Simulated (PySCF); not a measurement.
Species: `F[SiH2][CH2][GeH3]`. The columns A, B, C and D hold Mulliken, IAO, Hirshfeld and ESP-fitted charges (e) of one PBE0/pcSseg-1 density (PySCF), in a shuffled order. Coordinates in Å (PBE0-D3(BJ)/def2-SVP); the density's dipole moment is (-1.58, -0.03, 0.30) D.

```
atom       x       y       z       A       B       C       D
  F1   3.001   0.757  -0.556  -0.216  -0.534  -0.438  -0.336
 Si2   1.724  -0.136  -0.079  +0.415  +1.083  +0.933  +0.716
  C3   0.190   0.914  -0.082  -0.243  -0.824  -0.823  -0.481
 Ge4  -1.448  -0.032   0.446  +0.311  +0.477  +0.181  +0.259
  H5   2.020  -0.644   1.291  -0.078  -0.146  -0.113  -0.136
  H6   1.592  -1.271  -1.037  -0.079  -0.146  -0.114  -0.135
  H7   0.031   1.324  -1.093  +0.048  +0.168  +0.182  +0.149
  H8   0.326   1.767   0.603  +0.048  +0.168  +0.182  +0.150
  H9  -1.314  -0.551   1.890  -0.070  -0.084  +0.003  -0.066
 H10  -1.688  -1.229  -0.493  -0.070  -0.085  +0.003  -0.066
 H11  -2.647   0.928   0.362  -0.067  -0.076  +0.004  -0.055
```

Which column most likely holds the ESP-fitted charges?

D. Σ q r misses the density's dipole by 0.05 D (D), 0.43 D (A), 2.31 D (C), 2.58 D (B). Charges fitted to the outside potential are the only set here that is tied to the molecule's multipoles.

And the Hirshfeld charges?

A. The mean sizes are 0.149 e (A), 0.232 e (D), 0.270 e (C), 0.345 e (B), and Hirshfeld charges are commonly the smallest of these schemes.

As computed, A = Hirshfeld, B = IAO, C = Mulliken, D = ESP-fitted. Hydrogens on carbon: Hirshfeld +0.05 to +0.05, IAO +0.17 to +0.17, Mulliken +0.18 to +0.18, ESP-fitted +0.15 to +0.15 e.

The ESP scheme fits charges at the nuclei, held to the total charge, to the electrostatic potential on points at 1.4 to 2.0 times the van der Waals radii. The IAO scheme projects the occupied orbitals on a minimal set of polarised atomic orbitals and counts the electrons in each atom's part of it.

Isolated species at its PBE0-D3(BJ)/def2-SVP geometry (one conformer only). The calculation is non-relativistic, for germanium too.

These values come from a run that also computed NMR shieldings. On Arm Neoverse V1, one thread, on a shared host, this took 11 s.

The values belong to the conformer `[F:1][SiH2:2][CH2:3][GeH3:4]`: F1–Si2–C3–Ge4 179°.
